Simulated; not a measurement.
Species: Og I. Configuration: [Rn] 5f14 6d10 7s1 7p6 6f1 (a chosen configuration; the ground configuration is not known).

Method: Dirac Kohn-Sham, PW91, spin-unpolarised, spherical densities, finite nucleus; open shells are shared between the two j in proportion to 2j + 1; Fermi nuclear charge, rms radius 6.14 fm (estimated from 0.836 A^(1/3) + 0.57 fm); computed with a radial shooting solver on a logarithmic mesh with Libxc functionals.

Energy parts (eV):
part                       energy
total                 -1492401.46
kinetic                2280867.67
electron-nucleus      -4270412.72
Hartree                 518605.33
exchange-correlation    -21461.73

Orbitals (lengths in bohr, moments of r in powers of bohr; r(90%) holds 90 % of the orbital's charge):
orbital      occ.  eigenvalue (eV)      <r^4>  r(90%)
1s1/2           2        -221575.7  4.395e-08  0.0171
2s1/2           2        -46284.51  5.036e-06  0.0590
2p1/2           2        -45404.13  2.486e-06  0.0489
2p3/2           4        -30626.56  9.221e-06  0.0685
3s1/2           2        -12575.57  0.0001849   0.145
3p1/2           2        -12083.16  0.0001448   0.137
3p3/2           4        -8476.359  0.0003706   0.172
3d3/2           4        -7643.678  0.0002200   0.152
3d5/2           6        -7073.907  0.0002753   0.161
4s1/2           2        -3707.773   0.003453   0.299
4p1/2           2        -3452.140   0.003245   0.295
4p3/2           4        -2406.032   0.007203   0.359
4d3/2           4        -1995.792   0.006680   0.354
4d5/2           6        -1837.948   0.007999   0.370
4f5/2           6        -1302.084   0.006262   0.350
4f7/2           8        -1254.848   0.006805   0.357
5s1/2           2        -1030.781    0.04804   0.574
5p1/2           2        -910.9603    0.05087   0.583
5p3/2           4        -599.5148     0.1100   0.706
5d3/2           4        -421.7609     0.1378   0.750
5d5/2           6        -379.6226     0.1655   0.785
6s1/2           2        -227.2881     0.7208    1.13
6p1/2           2        -180.1076     0.8894    1.19
5f5/2           6        -166.2424     0.2846   0.901
5f7/2           8        -156.4441     0.3122   0.922
6p3/2           4        -105.5526      2.169    1.49
6d3/2           4         -47.9105      4.771    1.82
6d5/2           6         -40.8519      6.141    1.93
7s1/2           1         -34.9100      17.88    2.52
7p1/2           2         -22.1042      31.36    2.91
7p3/2           4         -11.6585      104.6    3.93
7d3/2           0          -2.4597       1472    7.59
7d5/2           0          -2.1685       2112    8.31
6f5/2    0.428571          -0.4217     127200    23.3
6f7/2    0.571429          -0.4206     128200    23.4

The highest occupied level is 6f7/2 at -0.421 eV. The configuration is held as typed, so some empty levels lie below it. Summed over all electrons, <r^2> = 384.0 bohr^2, which gives a Langevin (diamagnetic) susceptibility term of -304 x 10^-6 cm^3/mol. The density falls to 0.001 e/bohr^3 at r = 4.55 bohr. The electron density at the nucleus is 6.102e+07 e/bohr^3.

Timing: the calculation behind this took 0.41 s of wall time on one thread (processor not recorded).
